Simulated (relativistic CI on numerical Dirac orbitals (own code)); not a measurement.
**Energy levels of Mc LVII**

Calculated at this level of theory: Dirac-Coulomb-Breit CI, separate exchange-only KLI orbitals for each configuration, model QED (radiative potential, 1s self-energy scaled to tabulated hydrogen-like ionisation energies up to Z = 110 and extrapolated), unscaled Slater integrals (own radial code, finite nucleus).

CI space (outside the closed core [Ar] 3d10): 4s2.4p6.4d10.4f13, 4s2.4p6.4d9.4f14, 4s2.4p6.4d10.4f12.5s, 4s2.4p6.4d10.4f11.5s2, 4s2.4p5.4d10.4f14, 4s2.4p6.4d10.4f12.5p, 4s2.4p6.4d10.4f11.5s.5p, 4s2.4p6.4d9.4f13.5s, 4s2.4p6.4d9.4f12.5s2, 4s2.4p6.4d10.4f12.5d, 4s2.4p6.4d8.4f14.5s, 4s2.4p6.4d10.4f11.5s.5d, 4s.4p6.4d10.4f14, 4s2.4p6.4d9.4f13.5p, 4s2.4p6.4d10.4f12.5f, 4s2.4p6.4d8.4f14.5p. Levels of other configurations are missing.

The lowest level is 4s2.4p6.4d10.4f13 2F°_7/2, with 100 % of that term; Hund's rules for 4s2.4p6.4d10.4f13 give 2F° with J = 7/2, in agreement.

```
No.          Configuration  Term     J   E (eV)    %  Lifetime (s)         jj configuration (%)
  1      4s2.4p6.4d10.4f13   2F°   7/2    0.000  100                              4f7/2^7 (100)
  2      4s2.4p6.4d10.4f13   2F°   5/2   44.247  100      1.44e-06        4f5/2^5 4f7/2^8 (100)
  3            4f12(3H).5s    4H  13/2  453.116   92                            4f7/2^6 5s (99)
  4            4f12(3H).5s    2H  11/2  455.553   62                            4f7/2^6 5s (99)
  5            4f12(3F).5s    4F   9/2  455.739   62      4.57e-07             4f7/2^6 5s (100)
  6            4f12(3F).5s    2F   7/2  457.324   42      1.72e-07             4f7/2^6 5s (100)
  7            4f12(1D).5s    2D   5/2  464.967   52      1.62e-07              4f7/2^6 5s (99)
  8            4f12(1D).5s    2D   3/2  465.572   53      6.38e-07              4f7/2^6 5s (99)
  9            4f12(1S).5s    2S   1/2  479.503   46                            4f7/2^6 5s (98)
 10            4f12(3H).5s    4H  11/2  497.314   70      9.34e-07     4f5/2^5 4f7/2^7 5s (100)
 11            4f12(3H).5s    4H   9/2  497.371   72      1.01e-06     4f5/2^5 4f7/2^7 5s (100)
 12            4f12(3F).5s    4F   7/2  499.757   64      5.17e-07     4f5/2^5 4f7/2^7 5s (100)
 13            4f12(1G).5s    2G   9/2  500.484   38      1.42e-06     4f5/2^5 4f7/2^7 5s (100)
 14            4f12(3F).5s    4F   5/2  501.391   65      7.63e-07     4f5/2^5 4f7/2^7 5s (100)
 15            4f12(3F).5s    2F   7/2  501.810   55      2.10e-07     4f5/2^5 4f7/2^7 5s (100)
 16            4f12(3P).5s    4P   5/2  508.618   55                    4f5/2^5 4f7/2^7 5s (99)
 17            4f12(3F).5s    4F   3/2  509.169   36                    4f5/2^5 4f7/2^7 5s (98)
 18            4f12(1I).5s    2I  13/2  510.116   92                    4f5/2^5 4f7/2^7 5s (99)
 19            4f12(1I).5s    2I  11/2  510.351   91                    4f5/2^5 4f7/2^7 5s (99)
 20            4f12(3P).5s    4P   3/2  513.674   65                   4f5/2^5 4f7/2^7 5s (100)
 21            4f12(3P).5s    2P   1/2  515.333   68                   4f5/2^5 4f7/2^7 5s (100)
 22            4f12(3H).5s    4H   7/2  542.413   70      4.08e-07     4f5/2^4 4f7/2^8 5s (100)
 23            4f12(3H).5s    2H   9/2  544.013   47      6.09e-07     4f5/2^4 4f7/2^8 5s (100)
 24            4f12(3F).5s    4F   3/2  550.301   43      2.59e-07      4f5/2^4 4f7/2^8 5s (98)
 25            4f12(1D).5s    2D   5/2  550.871   42      4.58e-10      4f5/2^4 4f7/2^8 5s (99)
 26       4s2.4p6.4d9.4f14    2D   5/2  554.780  100      1.89e-13                4d5/2^5 (100)
 27            4f12(1S).5s    2S   1/2  568.484   54      4.81e-07      4f5/2^4 4f7/2^8 5s (99)
 28            4f12(3H).5p   4G°  11/2  573.828   55      1.13e-11           4f7/2^6 5p1/2 (99)
 29            4f12(3H).5p   2I°  13/2  575.452   43      1.09e-11           4f7/2^6 5p1/2 (99)
 30            4f12(1G).5p   2F°   7/2  576.271   32      1.12e-11          4f7/2^6 5p1/2 (100)
 31            4f12(3F).5p   2G°   9/2  577.406   36      1.09e-11          4f7/2^6 5p1/2 (100)
 32            4f12(1D).5p   2D°   3/2  585.295   35      1.12e-11           4f7/2^6 5p1/2 (99)
 33            4f12(1D).5p   2F°   5/2  585.934   45      1.10e-11           4f7/2^6 5p1/2 (99)
 34            4f12(1S).5p   2P°   1/2  599.981   58      1.10e-11           4f7/2^6 5p1/2 (99)
 35            4f12(3H).5p   4I°  11/2  618.033   52      1.09e-11  4f5/2^5 4f7/2^7 5p1/2 (100)
 36            4f12(3H).5p   4H°   9/2  618.242   32      1.10e-11  4f5/2^5 4f7/2^7 5p1/2 (100)
 37            4f12(3F).5p   4G°   7/2  620.420   29      1.11e-11  4f5/2^5 4f7/2^7 5p1/2 (100)
 38            4f12(1G).5p   2H°   9/2  621.617   35      1.07e-11  4f5/2^5 4f7/2^7 5p1/2 (100)
 39            4f12(3F).5p   4F°   5/2  621.722   39      1.10e-11  4f5/2^5 4f7/2^7 5p1/2 (100)
 40            4f12(3F).5p   2F°   7/2  623.148   32      1.06e-11  4f5/2^5 4f7/2^7 5p1/2 (100)
 41            4f12(3P).5p   4P°   3/2  628.960   25      1.11e-11   4f5/2^5 4f7/2^7 5p1/2 (98)
 42            4f12(3P).5p   2D°   5/2  630.291   28      1.07e-11   4f5/2^5 4f7/2^7 5p1/2 (98)
 43            4f12(1I).5p   2K°  13/2  630.692   66      1.09e-11   4f5/2^5 4f7/2^7 5p1/2 (99)
 44            4f12(1I).5p   2H°  11/2  631.641   59      1.08e-11   4f5/2^5 4f7/2^7 5p1/2 (99)
 45            4f12(3P).5p   4P°   1/2  633.468   51      1.12e-11  4f5/2^5 4f7/2^7 5p1/2 (100)
 46            4f12(3P).5p   4D°   3/2  635.940   46      1.06e-11  4f5/2^5 4f7/2^7 5p1/2 (100)
 47            4f12(3H).5p   4I°   9/2  663.227   51      1.10e-11  4f5/2^4 4f7/2^8 5p1/2 (100)
 48            4f12(3H).5p   2G°   7/2  666.332   42      1.03e-11  4f5/2^4 4f7/2^8 5p1/2 (100)
 49            4f12(1D).5p   2F°   5/2  671.259   44      1.08e-11   4f5/2^4 4f7/2^8 5p1/2 (99)
 50            4f12(1D).5p   2D°   3/2  672.993   42      1.05e-11   4f5/2^4 4f7/2^8 5p1/2 (99)
 51            4f12(1S).5p   2P°   1/2  689.812   64      1.07e-11   4f5/2^4 4f7/2^8 5p1/2 (99)
 52       4s2.4p6.4d9.4f14    2D   3/2  703.066  100      1.15e-13        4d3/2^3 4d5/2^6 (100)
 53            4f12(3H).5p   4I°  15/2  921.407   91      1.86e-13           4f7/2^6 5p3/2 (99)
 54            4f12(3H).5p   2G°   9/2  921.472   61      2.47e-13           4f7/2^6 5p3/2 (97)
 55            4f12(3F).5p   4G°  11/2  922.399   45      2.11e-13           4f7/2^6 5p3/2 (98)
 56  4s2.4p6.4d10.4f11.5s2   4I°  15/2  923.584   73      1.61e-08                 4f7/2^5 (98)
 57            4f12(1G).5p   2G°   9/2  924.663   44      2.11e-13           4f7/2^6 5p3/2 (98)
 58            4f12(3F).5p   2F°   7/2  924.897   48      2.26e-13           4f7/2^6 5p3/2 (98)
 59            4f12(3F).5p   2D°   5/2  925.395   41      2.29e-13           4f7/2^6 5p3/2 (98)
 60            4f12(3H).5p   4H°  13/2  925.517   64      1.93e-13           4f7/2^6 5p3/2 (98)
 61            4f12(3F).5p   4G°  11/2  927.719   49      1.88e-13           4f7/2^6 5p3/2 (99)
 62  4s2.4p6.4d10.4f11.5s2   2G°   9/2  930.058   47      2.65e-08                4f7/2^5 (100)
 63            4f12(1D).5p   2D°   5/2  931.920   50      2.19e-13           4f7/2^6 5p3/2 (98)
 64  4s2.4p6.4d10.4f11.5s2   2H°  11/2  932.901   50      4.13e-08                 4f7/2^5 (99)
 65            4f12(1D).5p   2P°   3/2  933.720   46      2.24e-13           4f7/2^6 5p3/2 (97)
 66  4s2.4p6.4d10.4f11.5s2   2P°   3/2  934.584   39      3.70e-10                4f7/2^5 (100)
 67            4f12(1D).5p   2F°   7/2  936.526   50      1.85e-13           4f7/2^6 5p3/2 (99)
 68            4f12(1D).5p   2P°   1/2  936.892   60      2.04e-13           4f7/2^6 5p3/2 (98)
 69  4s2.4p6.4d10.4f11.5s2   2D°   5/2  942.764   59      4.34e-08                 4f7/2^5 (98)
 70  4s2.4p6.4d10.4f11.5s2   2F°   7/2  947.594   51      7.99e-08                 4f7/2^5 (97)
```

Energies count from the lowest computed level; ° marks odd parity; lifetimes are radiative, by E1, M1, E2, M2 decay to levels of this space only; some are left blank where a channel outside the calculation adds to the decay or the decay crosses a small, uncertain gap. Percentages are summed over parent terms; the parents shown are those of the largest component, closed shells are left out there. Filled j subshells are mostly left out of the jj labels.

The mean weight of the leading LS term, summed over parents, in these 70 levels is 55 %, and that of the leading jj configuration (from the same eigenvectors) 99 %, so jj coupling describes them better and the LS labels are nominal.

At this charge energies of transitions that change n are usually good to better than 1 %, and those within a shell (Δn = 0) to a few per cent.

LS names give the leading component of a level, which can be under half, so a name can repeat, a term be missing and a line seem to break the LS rules.

The calculation behind this took 2.1 s of wall time on one thread (processor not recorded).
